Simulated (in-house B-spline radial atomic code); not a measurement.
# RPA and G0W0 on BHandHLYP: Cn

Configuration [Rn] 5f14 6d10 7s2, mean-field start BHandHLYP. Computed with an all-electron radial atomic-structure program (B-spline basis): all electrons, scalar-relativistic (spin-free one-electron X2C), finite nucleus, each spin shell either full or empty, empty states to l = 9 with an (l + 1/2)⁻⁴ tail; G0W0 by contour deformation at full frequency.

Without the two-electron picture change, the correlation of inner shells comes somewhat too large for so heavy an element.

Command:
```bash
python run_gw.py task.json out
```
Settings (radii: box in bohr, nucleus in fm):
```
Z                        112
electrons                112
configuration            [Rn] 5f14 6d10 7s2
hamiltonian              x2c
method                   bhandhlyp
lmax                     9
rms_radius               6.07159
spin_polarised           False
box_radius               40
intervals                71
ion_configuration        [Rn] 5f14 6d10 7s1
```

Cost of the run: 23 s on 1 thread of Arm Neoverse V1 (shared host).

Energies (hartree):

```csv
term,value
mean-field total,-47022.68560
Hartree-Fock functional on these orbitals,-47009.96395
direct second order,-12.103
second-order exchange,2.9009
SOSEX correction,2.7444
```

(1) What is the RPA correlation energy, and what remains with SOSEX?

Quasi-particle levels (eV):

```tsv
level	occupied	mean field	Σx - vxc	Σc	QP weight	G0W0
6d	yes	-10.981	-2.39	?	?	?
7s	yes	-10.989	-1.18	-1.45	0.932	-13.619
```

G0W0 = mean field + (Σx - vxc) + Σc, with Σc (partial-wave tail included) taken at the quasi-particle energy. Only the outer levels were computed. Levels of low weight are left out.

(2) Where does G0W0 put 6d?

(3) What does it cost to remove one electron (to [Rn] 5f14 6d10 7s1) by differences of total energies, each species on its own start (correlation terms add to the Hartree-Fock functional)?

Results:

(1) RPA gives -10.684 hartree (-2.6 eV per electron); RPA + SOSEX gives -7.9392, and the second-order doubles -9.2022 hartree (no singles). RPA lacks exchange-type terms and so overcorrelates at short range.

(2) At -13.418 eV, with Σc = -0.05 eV and a quasi-particle weight of 0.902.

(3) BHandHLYP 12.713 eV, Hartree-Fock functional 11.398 eV, + RPA 13.460 eV, + RPA + SOSEX 13.021 eV, + second order 14.660 eV.
